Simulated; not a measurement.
Results of a calculation; reference values are marked as such.
Minus the highest occupied eigenvalue as an estimate of the ionisation energy, Re to Re19+. The LB94 potential has the -1/r tail that LDA and GGA lack but no energy functional. Level of theory: scalar-relativistic Kohn-Sham, LB94 model potential, spin-polarised, spherical densities, finite nucleus; open shells are filled with parallel spins first (spin-orbit coupling, left out, can overturn this in heavy ions); Fermi nuclear charge, rms radius 5.3698 fm (a radial shooting solver on a logarithmic mesh with Libxc functionals).

| species | configuration | HOMO | -e(HOMO) (eV) | <r> (bohr) | IE, NIST (eV) | kind |
|---|---|---|---|---|---|---|
| Re | [Xe] 4f14 5d5 6s2 | 6s down | 8.864 | 3.02 | 7.834 | exp. |
| Re+ | [Xe] 4f14 5d5 6s1 | 6s up | 18.585 | 2.74 | 16.6 | semi-emp. |
| Re2+ | [Xe] 4f14 5d5 | 5d up | 28.868 | 1.76 | 27 | theory |
| Re3+ | [Xe] 4f14 5d4 | 5d up | 41.196 | 1.66 | 39 | theory |
| Re4+ | [Xe] 4f14 5d3 | 5d up | 54.581 | 1.59 | 52 | theory |
| Re5+ | [Xe] 4f14 5d2 | 5d up | 68.910 | 1.52 | 67 | theory |
| Re6+ | [Xe] 4f14 5d1 | 5d up | 84.134 | 1.47 | 82.71 | semi-emp. |
| Re7+ | [Xe] 4f14 | 5p | 149.49 | 1.14 | 144.4 | semi-emp. |
| Re8+ | [Kr] 4d10 4f14 5s2 5p5 | 5p down | 169.16 | 1.12 | 165 | theory |
| Re9+ | [Kr] 4d10 4f14 5s2 5p4 | 5p down | 189.47 | 1.10 | 187 | theory |
| Re10+ | [Kr] 4d10 4f14 5s2 5p3 | 5p up | 211.05 | 1.09 | 208 | theory |
| Re11+ | [Kr] 4d10 4f14 5s2 5p2 | 5p up | 232.18 | 1.07 | 236 | theory |
| Re12+ | [Kr] 4d10 4f13 5s2 5p2 | 5p up | 257.18 | 1.04 | 268 | theory |
| Re13+ | [Kr] 4d10 4f14 5s2 | 4f | 294.69 | 0.548 | 291 | theory |
| Re14+ | [Kr] 4d10 4f13 5s2 | 4f down | 330.06 | 0.535 | 330 | theory |
| Re15+ | [Kr] 4d10 4f12 5s2 | 4f down | 366.81 | 0.524 | 377 | theory |
| Re16+ | [Kr] 4d10 4f11 5s2 | 4f down | 404.89 | 0.513 | 403 | theory |
| Re17+ | [Kr] 4d10 4f12 | 4f down | 426.18 | 0.517 | 429 | theory |
| Re18+ | [Kr] 4d10 4f11 | 4f down | 465.75 | 0.507 | 476 | theory |
| Re19+ | [Kr] 4d10 4f10 | 4f down | 506.56 | 0.497 | 520 | theory |

Reference values: NIST Atomic Spectra Database (exp. = measured, semi-emp. = semi-empirical, theory = theoretical value adopted there). Open shells are spherical and high-spin; term and fine-structure splittings are not resolved. Spin-orbit splitting is averaged out at the scalar-relativistic level.

Cost: 20 timed runs behind this took 0.2 to 2.9 s of wall time each (median 0.23 s), on one thread (processor not recorded).
